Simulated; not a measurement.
Results of a calculation; reference values are marked as such.
Cr2.75+, configuration [Ar] 3d(up 2.25, down 1) (fractional occupations, a model configuration). Level of theory: non-relativistic Kohn-Sham, r2SCAN, spin-polarised, spherical densities, point nucleus; meta-GGA in the generalised Kohn-Sham scheme (a radial shooting solver on a logarithmic mesh with Libxc functionals).

X-ray form factor f0, the Fourier transform of the density (f0(0) = 21.25):

sin(theta)/lambda (1/angstrom)  f0 (electrons)
0.05                                    20.995
0.1                                     20.268
0.15                                    19.166
0.2                                     17.819
0.25                                    16.359
0.3                                     14.897
0.4                                     12.256
0.5                                     10.211
0.6                                      8.764
0.8                                      7.094
1                                        6.141
1.25                                     5.147
1.5                                      4.197
2                                        2.699

The calculation behind this took 0.09 s on one thread (processor not recorded).
